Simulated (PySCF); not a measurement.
An unknown is described by computed data only.

Formula: C4H12GeO.

| Property | Result |
| --- | --- |
| UV, strongest line | among the 15 lowest singlet transitions: S14 at 9.04 eV (137 nm, f = 0.090) [TDDFT CAM-B3LYP/def2-SVPD] |
| 13C NMR | chemical shifts (computed TMS as zero) by class: 73.3 (1 C), 32.4 (3 C) ppm [GIAO B3LYP/pcSseg-1 (pcSseg-2 on Ge)] |
| XPS | C1s 290.5 (×3), C1s 291.9, O1s 537.0 eV [ΔSCF SCAN, pcX-2 on the ionised atom, pcseg-1 elsewhere, spin-free X2C] |
| Polarisability | 84.3 au [CAM-B3LYP/def2-SVPD] |
| Triplet | lowest triplet excitation (Tamm–Dancoff): 6.40 eV [TDA CAM-B3LYP/def2-SVPD] |
| Rotational structure | rotational constants A, B, C: 4.314, 1.203, 1.203 GHz [PBE0-D3(BJ)/def2-SVP] |
| 1H NMR | chemical shifts (computed TMS as zero) by class: 5.03 (3 H), 1.25 (9 H) ppm [GIAO B3LYP/pcSseg-1 (pcSseg-2 on Ge)] |

Gas-phase values; electronic properties from PySCF, density fitting. Levels stand in brackets. Isolated species at its PBE0-D3(BJ)/def2-SVP geometry, gas phase. Relativistic effects, spin–orbit coupling among them, are left out (core-ionisation runs apart) although an element past zinc is present. Each NMR value is the plain mean over a class of atoms that symmetry, rotation or inversion makes alike.

Question: Give a SMILES that accounts for the data.

Answer: 4 carbons fall into 2 classes; from least to most shielded: carbon bonded to 3 C and O (73.3 ppm), carbon bonded to C and 3 H (32.4 ppm, 3 C, up to 4.9 ppm apart in this geometry). Hydrogen classes from least to most shielded: 3 H on a germanium bonded to O and 3 H (5.03 ppm), 9 H on 3 like atoms (carbon bonded to C and 3 H) (1.25 ppm, a mean of values up to 0.6 ppm apart in this geometry). The core levels belong to: C1s 290.5 eV, carbon bonded to C and 3 H; C1s 291.9 eV, carbon bonded to 3 C and O; O1s 537.0 eV, oxygen bonded to C and Ge. One atom of each topological class was ionised and stands for its class. No core level of Ge was computed. The optimised geometry has point group C1 and is an asymmetric top. Structure: Ge(OtBu)H3 (`[H][Ge]([H])([H])[O]C(C)(C)C`). Computed isomers that give other values at the same levels: `CC[C@@H](C)[O][GeH3]` (rotational constant A: 3.805 GHz; this holds for the one conformer computed); `C[O][Ge]([CH3])([CH3])[CH3]` (13C chemical shifts (computed TMS as zero) by class: 53.8 (1 C), -1.6 (3 C) ppm); `[H][Ge]([H])([CH3])[O]C(C)C` (13C chemical shifts (computed TMS as zero) by class: 73.2 (1 C), 27.6 (2 C), -2.2 (1 C) ppm). The assignments are read from this structure; whether some other isomer fits the data as well wasn't checked. NMR values of atoms bound to Ge lack the spin–orbit term that these neighbours bring.

Time and hardware: 7 timed runs behind this (inputs of 18 atoms) took 38 s to 3.9 min of wall time each (median 59 s), on one thread of various AMD EPYC, Arm Neoverse and Intel Xeon processors (where recorded). Among them: B3LYP/pcSseg-1 Ge:pcSseg-2 NMR shielding (3 runs), 38 to 59 s each; TDDFT CAM-B3LYP/def2-SVPD, 1.8 min; PBE0-D3(BJ)/def2-SVP geometry optimisation (2 runs), 3.7 to 3.9 min each. Each time covers all that its run computed. Some hosts were shared, so the times are rough.
